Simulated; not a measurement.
Kr+, configuration [Ar] 3d10 4s2 4p5 (the NIST ground configuration).

All-electron calculation, non-relativistic Kohn-Sham, TASK exchange with Perdew-Wang LDA correlation, spin-polarised, spherical densities, point nucleus; open shells are filled with parallel spins first; meta-GGA in the generalised Kohn-Sham scheme. Program: a radial shooting solver on a logarithmic mesh with Libxc functionals.

Energy parts (eV):
| part | energy |
|---|---|
| total | -74899.339 |
| kinetic | 74836.903 |
| electron-nucleus | -178661.410 |
| Hartree | 31494.573 |
| exchange-correlation | -2569.406 |

Orbitals (lengths in bohr, moments of r in powers of bohr; r(90%) holds 90 % of the orbital's charge):
| orbital | occ. | eigenvalue (eV) | <1/r> | r(90%) |
|---|---|---|---|---|
| 1s up | 1 | -13947.46 | 35.46 | 0.0757 |
| 1s down | 1 | -13947.34 | 35.46 | 0.0757 |
| 2s up | 1 | -1835.800 | 7.892 | 0.290 |
| 2s down | 1 | -1835.747 | 7.892 | 0.290 |
| 2p up | 3 | -1660.871 | 7.865 | 0.264 |
| 2p down | 3 | -1660.759 | 7.865 | 0.264 |
| 3s up | 1 | -274.1278 | 2.629 | 0.806 |
| 3s down | 1 | -274.0341 | 2.629 | 0.805 |
| 3p up | 3 | -211.2820 | 2.520 | 0.831 |
| 3p down | 3 | -211.1568 | 2.520 | 0.830 |
| 3d up | 5 | -98.0924 | 2.279 | 0.904 |
| 3d down | 5 | -97.8961 | 2.281 | 0.901 |
| 4s up | 1 | -35.3385 | 0.8437 | 2.33 |
| 4s down | 1 | -34.2034 | 0.8397 | 2.35 |
| 4p up | 3 | -20.9445 | 0.7256 | 2.72 |
| 4p down | 2 | -19.7923 | 0.7206 | 2.75 |

The highest occupied level is 4p down at -19.792 eV. For comparison, the ionisation energy in NIST's Atomic Spectra Database is 24.360 eV (measured). In exact Kohn-Sham theory the highest level is minus the ionisation energy, but local and semilocal functionals leave it too shallow, through self-interaction and a potential that decays too fast; potentials with the right tail come closer. Virial ratio -V/T = 2.00083. The spin density at the nucleus is 0.1644 e/bohr^3 (1s -0.1832, 2s 0.0573, 3s 0.0597, 4s 0.2307), a Fermi contact field of 8.62 T.

The run behind this took 0.16 s of wall time on one thread (processor not recorded).
